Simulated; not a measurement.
Cost and result for the atomization energy of CH5BClFOSi (`OC(F)B([SiH3])Cl`) (11 atoms, 10 bonds).

Cartesian coordinates in Å:
```
O -0.9432 -1.3218 -0.8090
C -0.9099 0.0367 -1.0164
F -1.9603 0.6611 -0.3257
B 0.4159 0.6255 -0.3560
Si 1.0581 0.0220 1.4611
Cl 1.3039 1.8171 -1.2614
H -1.6479 -1.7170 -1.3322
H -1.0647 0.2985 -2.0703
H -0.0412 -0.5277 2.2932
H 2.0764 -1.0432 1.2391
H 1.7128 1.1489 2.1775
```

The species carries charge 0 and has multiplicity 1. The structure was optimised at the PBE0-D4/def2-TZVP level. It is one conformer, not always the lowest. Program: an electronic-structure code. All runs use 4 threads of an Arm Neoverse V1 on a shared host. Times are those of one run each, without the atoms' runs, and a repeat can differ threefold. Electronic energies, without spin–orbit coupling; frozen cores. CCSD(T)/CBS adds CCSD(T) − MP2 in def2-TZVPP to the MP2 limit, and its time is that of the two runs behind it. T1 = 0.014. B3LYP takes the VWN-RPA correlation (the form of Gaussian; ORCA's B3LYP/G).

CCSD(T)/CBS is a level of theory with its own doubt, some kJ/mol a heavy atom from the limit and from the frozen cores, so smaller differences don't rank the functionals.

| level | functions | wall time | atomization (kcal/mol) | difference from CCSD(T)/CBS | per bond |
| --- | --- | --- | --- | --- | --- |
| PBE-D4/def2-TZVPP (with forces) | 278 | 3.8 s | 941.3 | 23.2 | 2.3 |
| PBE0-D4/def2-TZVPP | 278 | 4.9 s | 921.1 | 3.0 | 0.3 |
| r2SCAN-D4/def2-TZVPP (with forces) | 278 | 7.5 s | 925.8 | 7.7 | 0.8 |
| B3LYP-D4/def2-TZVPP (with forces) | 278 | 7.5 s | 917.0 | -1.1 | -0.1 |
| B2PLYP/def2-TZVPP | 278 | 9 s | 907.2 | -10.9 | -1.1 |
| ωB97X-V/def2-TZVPP | 278 | 12 s | 924.6 | 6.5 | 0.7 |
| ωB97M-V/def2-TZVPP (with forces) | 278 | 17 s | 923.5 | 5.4 | 0.5 |
| MP2/def2-QZVPP | 518 | 36 s | 928.8 | 10.7 | 1.1 |
| CCSD(T)/def2-TZVPP | 278 | 6.3 min | 893.2 | -24.9 | -2.5 |
| CCSD(T)/CBS(def2) | – | 6.9 min | 918.1 | 0.0 | 0.0 |

From PBE to PBE0 (25 % exact exchange), in def2-TZVPP and without D4, the atomization energy moves by −19.4 kcal/mol: exact exchange takes away binding that semilocal exchange gives to molecules. In def2-TZVPP, CCSD(T) changes the Hartree–Fock value by +228.3 kcal/mol (the triples alone add +15.3 kcal/mol) and MP2 changes it by +249.4 kcal/mol; breaking electron pairs costs correlation energy, which Hartree–Fock lacks. The D4 term adds +9.7 kcal/mol with B3LYP and +5.2 kcal/mol with PBE0; it sums over pairs of atoms, weighted by their polarisabilities, and B3LYP, whose exchange is more repulsive, gets the larger term.
